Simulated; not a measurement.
The multiplicity was assumed; other spin states weren't computed. def2 core potentials replace the inner electrons of Ir.

Calculation: PBE-D3(BJ)/def2-SVP. No frequencies were computed at this level.

Input:
```yaml
crystal:
  periodic: [false, false, false]
  atoms:
    - { symbol: Ir, position_ang: [0.022148, 0.02224, 0.882062] }
    - { symbol: O, position_ang: [0.061155, 0.064409, 2.544571] }
    - { symbol: C, position_ang: [1.803623, -0.032053, -0.185197] }
    - { symbol: H, position_ang: [2.299459, -0.997464, -0.087065] }
    - { symbol: H, position_ang: [1.620223, 0.154668, -1.244037] }
    - { symbol: H, position_ang: [2.483549, 0.738171, 0.179363] }
    - { symbol: C, position_ang: [-0.879385, 1.574175, -0.163656] }
    - { symbol: H, position_ang: [-0.263817, 2.47313, -0.162221] }
    - { symbol: H, position_ang: [-1.061965, 1.282685, -1.199143] }
    - { symbol: H, position_ang: [-1.840104, 1.819462, 0.290403] }
    - { symbol: C, position_ang: [-0.934107, -1.550901, -0.081417] }
    - { symbol: H, position_ang: [-2.017829, -1.440086, -0.060785] }
    - { symbol: H, position_ang: [-0.613657, -1.618097, -1.121571] }
    - { symbol: H, position_ang: [-0.679393, -2.49044, 0.408894] }
basis:
  gaussian: { orbitals: def2-svp }
hamiltonian:
  xc: pbe
  dispersion: d3bj
relax:
  max_steps: 150
```

Output:

```
Functional definition: PBE
1433 factors; their error is unknown
mean field evaluation 1: about -8110.2454 eV, gradient 1.0e2 eV
mean field evaluation 2: about -8034.4940 eV, gradient 2.0e2 eV
mean field evaluation 4: about -8130.5186 eV, gradient 4.5e1 eV
mean field evaluation 8: about -8134.3533 eV, gradient 2.1e-1 eV
mean field evaluation 16: about -8134.2926 eV, gradient 2.3e-3 eV
mean field -8134.29261599 eV, -298.9297400162 hartree, gradient 1.5e-5 eV, S^2 0.000000; 0 other end points of the search recorded, 0 dependent functions left out
reference -8134.29266370 eV, -298.9297417695 hartree; 26, 26 occupied and 107, 107 virtual orbitals, 1433 factors
relax step   1: F+E_penalty+E_count = -8134.60420048 eV  Δ(F+E_penalty+E_count) = +0.000e0 eV  max|allowed force component| = 4.192e0 eV/Å  Δτ_max = 0.0000 Å  (31 SCF iters, accepted)
these checks for a lower state are left out or cut short: starts, cluster_reference, orbital_swaps, neighbouring_geometries, increment
1433 factors; their error is unknown
mean field -8134.50688636 eV, -298.9376143067 hartree, gradient 2.3e-5 eV, S^2 0.000000; 0 other end points of the search recorded, 0 dependent functions left out
reference -8134.50693410 eV, -298.9376160615 hartree; 26, 26 occupied and 107, 107 virtual orbitals, 1433 factors
relax step   2: F+E_penalty+E_count = -8134.82089592 eV  Δ(F+E_penalty+E_count) = -2.167e-1 eV  max|allowed force component| = 9.530e-1 eV/Å  Δτ_max = 0.1163 Å  (39 SCF iters, accepted)
these checks for a lower state are left out or cut short: starts, cluster_reference, orbital_swaps, neighbouring_geometries, increment
1433 factors; their error is unknown
mean field evaluation 32: about -8134.5291 eV, gradient 3.5e-1 eV
mean field -8134.52971652 eV, -298.9384532999 hartree, gradient 1.4e-5 eV, S^2 0.000000; 0 other end points of the search recorded, 0 dependent functions left out
reference -8134.52976429 eV, -298.9384550552 hartree; 26, 26 occupied and 107, 107 virtual orbitals, 1433 factors
relax step   3: F+E_penalty+E_count = -8134.84324482 eV  Δ(F+E_penalty+E_count) = -2.235e-2 eV  max|allowed force component| = 2.741e-1 eV/Å  Δτ_max = 0.1256 Å  (34 SCF iters, accepted)
these checks for a lower state are left out or cut short: starts, cluster_reference, orbital_swaps, neighbouring_geometries, increment
1433 factors; their error is unknown
mean field -8134.53981437 eV, -298.9388243890 hartree, gradient 2.3e-5 eV, S^2 0.000000; 0 other end points of the search recorded, 0 dependent functions left out
reference -8134.53986223 eV, -298.9388261480 hartree; 26, 26 occupied and 107, 107 virtual orbitals, 1433 factors
relax step   4: F+E_penalty+E_count = -8134.85244999 eV  Δ(F+E_penalty+E_count) = -9.205e-3 eV  max|allowed force component| = 8.650e-2 eV/Å  Δτ_max = 0.0352 Å  (34 SCF iters, accepted)
these checks for a lower state are left out or cut short: starts, cluster_reference, orbital_swaps, neighbouring_geometries, increment
1433 factors; their error is unknown
mean field -8134.54188497 eV, -298.9389004823 hartree, gradient 2.4e-5 eV, S^2 0.000000; 0 other end points of the search recorded, 0 dependent functions left out
reference -8134.54193289 eV, -298.9389022431 hartree; 26, 26 occupied and 107, 107 virtual orbitals, 1433 factors
relax step   5: F+E_penalty+E_count = -8134.85471567 eV  Δ(F+E_penalty+E_count) = -2.266e-3 eV  max|allowed force component| = 5.343e-2 eV/Å  Δτ_max = 0.0549 Å  (33 SCF iters, accepted)
these checks for a lower state are left out or cut short: starts, cluster_reference, orbital_swaps, neighbouring_geometries, increment
1433 factors; their error is unknown
mean field -8134.54293541 eV, -298.9389390852 hartree, gradient 2.4e-5 eV, S^2 0.000000; 0 other end points of the search recorded, 0 dependent functions left out
reference -8134.54298329 eV, -298.9389408447 hartree; 26, 26 occupied and 107, 107 virtual orbitals, 1433 factors
relax step   6: F+E_penalty+E_count = -8134.85562069 eV  Δ(F+E_penalty+E_count) = -9.050e-4 eV  max|allowed force component| = 3.250e-3 eV/Å  Δτ_max = 0.0236 Å  (34 SCF iters, accepted)
these checks for a lower state are left out or cut short: starts, cluster_reference, orbital_swaps, neighbouring_geometries, increment
1433 factors; their error is unknown
mean field evaluation 64: about -8134.5431 eV, gradient 2.4e-5 eV
mean field -8134.54314530 eV, -298.9389467983 hartree, gradient 2.4e-5 eV, S^2 0.000000; 0 other end points of the search recorded, 0 dependent functions left out
reference -8134.54319317 eV, -298.9389485576 hartree; 26, 26 occupied and 107, 107 virtual orbitals, 1433 factors
relax step   7: F+E_penalty+E_count = -8134.85580959 eV  Δ(F+E_penalty+E_count) = -1.889e-4 eV  max|allowed force component| = 9.362e-3 eV/Å  Δτ_max = 0.0302 Å  (33 SCF iters, accepted)
1433 factors; their error is unknown
mean field -8134.54314530 eV, -298.9389467983 hartree, gradient 2.7e-5 eV, S^2 0.000000; 1 other end points of the search recorded, 0 dependent functions left out
reference -8134.54319317 eV, -298.9389485576 hartree; 26, 26 occupied and 107, 107 virtual orbitals, 1433 factors
Total energy: -8134.85585746 eV, -298.9504387584 hartree
Atom 0 at     0.017496     0.024927     0.799377 Å, force     0.000478    -0.000333     0.008353 eV/Å
Atom 1 at     0.054447     0.079870     2.527074 Å, force    -0.000740     0.000687    -0.003135 eV/Å
Atom 2 at     1.811010    -0.066412    -0.167541 Å, force     0.000943    -0.000625    -0.006380 eV/Å
Atom 3 at     2.363003    -0.989498     0.108464 Å, force    -0.002704     0.003554    -0.000303 eV/Å
Atom 4 at     1.593412    -0.095918    -1.259250 Å, force     0.002149     0.000622     0.005414 eV/Å
Atom 5 at     2.422505     0.835123     0.047536 Å, force    -0.001574    -0.003327    -0.001002 eV/Å
Atom 6 at    -0.855749     1.595536    -0.165480 Å, force    -0.000510     0.002087    -0.004954 eV/Å
Atom 7 at    -0.317335     2.542215     0.051176 Å, force    -0.002240    -0.004920    -0.000033 eV/Å
Atom 8 at    -0.785112     1.389108    -1.257522 Å, force    -0.002135     0.001574     0.006729 eV/Å
Atom 9 at    -1.927859     1.682401     0.110231 Å, force     0.004277     0.000749    -0.002226 eV/Å
Atom 10 at    -0.963783    -1.541894    -0.062131 Å, force    -0.001703    -0.000986    -0.008053 eV/Å
Atom 11 at    -2.038003    -1.539175     0.219479 Å, force     0.008121     0.000211    -0.001111 eV/Å
Atom 12 at    -0.885754    -1.409708    -1.165218 Å, force    -0.000606    -0.004175     0.009362 eV/Å
Atom 13 at    -0.488378    -2.506677     0.214008 Å, force    -0.003754     0.004882    -0.002662 eV/Å
Dipole moment:    -0.014232    -0.021168    -0.665900 e Å
```

Cost: about 50 core-seconds (a rough figure).
